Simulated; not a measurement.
System: dichloro(dimethoxy)germane, C$_{2}$H$_{6}$Cl$_{2}$GeO$_{2}$, net charge 0, singlet state. 
Structure (B3LYP-D3(BJ)/def2-TZVP minimum search):
SMILES: C[O][Ge]([Cl])([Cl])[O]C
```xyz
13

C      2.0641     0.4821     1.6698
O      1.0371    -0.4366     1.2873
Ge    -0.0033    -0.0497    -0.0784
Cl     1.1444     0.3924    -1.8277
Cl    -1.2355    -1.7754    -0.3543
O     -0.9744     1.3885     0.2146
C     -1.9414     1.3800     1.2681
H      1.6539     1.4657     1.9137
H      2.5429     0.0673     2.5559
H      2.8113     0.5927     0.8804
H     -2.3819     2.3757     1.2985
H     -2.7296     0.6479     1.0769
H     -1.4805     1.1643     2.2356
```
Charge 0, spin multiplicity 1.

Wanted: atomisation energy (electronic, to ground-state atoms), in kJ/mol. Correlated levels leave the core frozen unless marked. UHF or UKS for open shells. Spin-orbit coupling is left out. Frozen are the shells of the preceding noble gas and the d and f shells that filled before the atom's block. Non-relativistic. The coupled-cluster limit lacks core correlation, which all-electron functionals hold. CBS marks a two-point X^-3 extrapolation of the correlation energy; Hartree-Fock from the larger set.

| level | program | atomisation energy (kJ/mol) |
|---|---|---|
| BLYP/def2-TZVPD | unnamed code | 4629.7 |
| B3LYP-D3(BJ)/def2-TZVPD | unnamed code + dftd3 | … |
| PBE0/def2-QZVPP | unnamed code | … |
| r2SCAN0-D4/def2-TZVPD | unnamed code + dftd4 | 4665.3 |
| CAM-B3LYP/def2-TZVPD | unnamed code | … |
| SCS-MP2/def2-TZVPPD | unnamed code | 4712.2 |
| CCSD(T)/CBS(def2-TZVPP,def2-QZVPP) | unnamed code | 4762.0 |

Task: Complete the blanks.

Result: 
- B3LYP-D3(BJ)/def2-TZVPD, atomisation energy (kJ/mol): 4705.1
- PBE0/def2-QZVPP, atomisation energy (kJ/mol): 4706.7
- CAM-B3LYP/def2-TZVPD, atomisation energy (kJ/mol): 4700.1
